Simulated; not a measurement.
The structure below was handed to an optimiser as a first guess. TeO2, start shape: linear.

```xyz
3

Te     0.0000     0.0000     0.0000
O      0.0000     0.0000     1.8046
O      0.0000     0.0000    -1.8046
```
Charge 0, spin multiplicity 1.

Q: Describe the outcome of relaxing it with PBE/def2-TZVP with def2 ECPs, restricted as run.

A: After 4 energy evaluations the energy has fallen by 5.22 kcal/mol and the intended bonds are there, in a shape that is linear. The end point (D∞h): saddle of order 2, 349i, 349i cm⁻¹. The lowest imaginary mode moves mainly O2, O3. The symmetry of the start probably held the run here.
Pushed off the saddle, the structure relaxes by a further 47.3 kcal/mol and now the bonds are those of the previous point, in a shape that is bent, 110° (now against before: O–Te 1.81 against 1.89 Å; sorted bond angles differing by up to 70°). The end point (C2v): minimum.

Final distances Te1–O2 1.815 Å, Te1–O3 1.815 Å; angles at Te1 110°.

Bonds are judged by distance (1.2 times the sum of covalent radii, 1.32 for bridging hydrogen, 1.5 where pieces are held stiffly; atoms across a flat four-ring of two O, N, S or halogen bridges, and doubly bridged s-block atoms, are not joined).
